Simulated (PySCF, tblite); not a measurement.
Isomers of C3H8O3Si2, one GFN2-xTB conformer each. Single-point energies are computed at PBE0/pcSseg-1 (PySCF, gas phase, no added dispersion term), electronic only.

```csv
SMILES,GFN2-xTB relative energy (kcal/mol)
C[Si@@H]1O[SiH2]CC(=O)O1,8.0
C=CO[Si@@](O)([SiH3])C=O,104.4
C[Si@H]1OCC(=O)O[SiH2]1,55.5
C#C[SiH2]O[Si@H](O)OC,32.5
O[Si@H]1O[SiH2]C2(CC2)O1,0.0
O=C[Si@@H]1C[C@@H]1[SiH](O)O,112.6
```

Conformers: `[CH3:1][Si@@H:2]1[O:3][SiH2:4][CH2:5][C:6](=[O:7])[O:8]1` with C1–Si2–O3–Si4 -132°, Si2–O3–Si4–C5 -8°, O3–Si4–C5–C6 45°, Si4–C5–C6–O7 114°; `[CH2:1]=[CH:2][O:3][Si@@:4]([OH:5])([SiH3:6])[CH:7]=[O:8]` with C1–C2–O3–Si4 5°, C2–O3–Si4–O5 -68°, O3–Si4–O5–H -154°, O3–Si4–C7–O8 165°; `[CH3:1][Si@H:2]1[O:3][CH2:4][C:5](=[O:6])[O:7][SiH2:8]1` with C1–Si2–O3–C4 168°, Si2–O3–C4–C5 -63°, O3–C4–C5–O6 -149°, C4–C5–O7–Si8 5°; `[CH:1]#[C:2][SiH2:3][O:4][Si@H:5]([OH:6])[O:7][CH3:8]` with C2–Si3–O4–Si5 -52°, Si3–O4–Si5–O6 26°, O4–Si5–O6–H 44°, O4–Si5–O7–C8 174°; `[OH:1][Si@H:2]1[O:3][SiH2:4][C:5]2([CH2:6][CH2:7]2)[O:8]1` with H–O1–Si2–O3 -59°, O1–Si2–O3–Si4 132°, Si2–O3–Si4–C5 -5°, O3–Si4–C5–C6 138°, Si4–C5–C6–C7 115°; `[O:1]=[CH:2][Si@@H:3]1[CH2:4][C@@H:5]1[SiH:6]([OH:7])[OH:8]` with O1–C2–Si3–C4 36°, C4–C5–Si6–O7 -163°, C5–Si6–O7–H 170°, C5–Si6–O8–H -38°.

What does PBE0/pcSseg-1 give for the same structures?

```tsv
SMILES	PBE0/pcSseg-1 E (Eh)	PBE0/pcSseg-1 (kcal/mol)	GFN2-xTB (kcal/mol)	point group
C[Si@@H]1O[SiH2]CC(=O)O1	-923.26462	0.0	8.0	C1
O[Si@H]1O[SiH2]C2(CC2)O1	-923.23990	15.5	0.0	C1
C#C[SiH2]O[Si@H](O)OC	-923.20503	37.4	32.5	C1
C[Si@H]1OCC(=O)O[SiH2]1	-923.18257	51.5	55.5	C1
O=C[Si@@H]1C[C@@H]1[SiH](O)O	-923.15933	66.1	112.6	C1
C=CO[Si@@](O)([SiH3])C=O	-923.12920	85.0	104.4	C1
```

GFN2-xTB puts O[Si@H]1O[SiH2]C2(CC2)O1 lowest instead; measured from each level's own lowest isomer, the values differ by up to 46.5 kcal/mol (O=C[Si@@H]1C[C@@H]1[SiH](O)O: 112.6 against 66.1). As drawn, the lowest has a C(=O)–O unit, which the highest lacks; the highest has an O–H bond, an Si–Si bond and a C=C bond outside aromatic rings, which the lowest lacks.

Which frontier levels, dipoles and rotational constants go with these structures?

```
                      SMILES  HOMO (eV, PBE0/pcSseg-1)  LUMO (eV)  dipole (D)       A, B, C (MHz)
    C[Si@@H]1O[SiH2]CC(=O)O1                     -7.93      -0.32        3.02   1950, 1428, 949.7
    O[Si@H]1O[SiH2]C2(CC2)O1                     -7.50       0.13        2.25   2578, 1221, 943.7
       C#C[SiH2]O[Si@H](O)OC                     -8.32      -0.41        1.54  2913, 761.5, 656.6
     C[Si@H]1OCC(=O)O[SiH2]1                     -7.50      -1.11        4.70   2459, 1109, 836.9
O=C[Si@@H]1C[C@@H]1[SiH](O)O                     -7.14      -2.27        2.74   1928, 1152, 936.8
    C=CO[Si@@](O)([SiH3])C=O                     -6.94      -1.77        1.42   1768, 1070, 838.3
```

What happens when harmonic zero-point energies from GFN2-xTB frequencies are added?

| SMILES | ZPE (kcal/mol) | electronic (kcal/mol) | with ZPE (kcal/mol) |
| --- | --- | --- | --- |
| C[Si@@H]1O[SiH2]CC(=O)O1 | 67.4 | 0.0 | 0.0 |
| O[Si@H]1O[SiH2]C2(CC2)O1 | 68.1 | 15.5 | 16.3 |
| C#C[SiH2]O[Si@H](O)OC | 64.8 | 37.4 | 34.8 |
| C[Si@H]1OCC(=O)O[SiH2]1 | 66.8 | 51.5 | 50.9 |
| O=C[Si@@H]1C[C@@H]1[SiH](O)O | 66.3 | 66.1 | 65.0 |
| C=CO[Si@@](O)([SiH3])C=O | 63.6 | 85.0 | 81.2 |

The zero-point energies span 4.5 kcal/mol. The order is unchanged.

Wall time of the runs with 16 atoms in the input, where recorded: PBE0/pcSseg-1 NMR shielding in PySCF (6 runs), 28 to 77 s each. They ran on one thread of Arm Neoverse N1 or Arm Neoverse V1 (where recorded). Some hosts were shared, so the times are rough.
